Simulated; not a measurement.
C2H7NSi2 can be A, `NC#C[SiH2][SiH3]`, or B, `N=C=C[SiH2][SiH3]`.

Program: an electronic-structure code. Geometries: PBE0-D4/def2-TZVP. ΔE: electronic, gas phase. CCSD(T)/CBS is the MP2 limit (def2-TZVPP, def2-QZVPP) plus CCSD(T) − MP2 in def2-TZVPP, frozen cores. DFT in def2-TZVPP. B3LYP here is the variant with VWN-RPA as its local correlation; programs differ in this. Each species was taken in one conformer, which may not be the lowest.

Task: Which is lower in electronic energy at CCSD(T)/CBS, and by how much? (Best estimate.)

Result: The calculation gave: B, by 8.1 kcal/mol.

Task: Give E(B) − E(A) in kcal/mol with PBE0-D4, CCSD(T)/def2-SVP, LDA (SPW92), B3LYP, ωB97M-V, B2PLYP, BLYP-D4. (An estimate is asked.)

Result: The calculation gave: PBE0-D4 -10.9, CCSD(T)/def2-SVP -9.7, LDA (SPW92) -11.1, B3LYP -10.4, ωB97M-V -9.9, B2PLYP -9.3, BLYP-D4 -12.5. None reverses the order clearly.

Task: Does the order hold for the free energy at 298.15 K (harmonic terms from PBE0-D4)? (Estimate.)

Result: The calculation gave: Yes: G(B) − G(A) = -8.2 kcal/mol, for one conformer each. Modes under 60 cm⁻¹, often nearly free rotors, make the harmonic entropy too high.

Largest T1 diagnostic: 0.015.

From PBE to PBE0 (25 % exact exchange), in def2-TZVPP and without D4, E(B) − E(A) moves by +1.6 kcal/mol. At CCSD(T), def2-SVP lies −1.6 kcal/mol from the extrapolated value and def2-TZVPP −1.0 kcal/mol.

Wall times of runs on species here (12 atoms): BLYP-D4/def2-TZVPP single point (2 runs), 1.4 to 2.4 s each; B97M-V/def2-TZVPP single point (2 runs), 4.3 to 9.5 s each; MP2/def2-QZVPP single point (2 runs), 15 to 23 s each; PBE0-D4/def2-TZVP vibrational analysis (2 runs), 99 s to 2.7 min each. They ran on 4 threads of Arm Neoverse V1 or Intel Xeon 6975P-C. The hosts were shared, and the program was a development build.
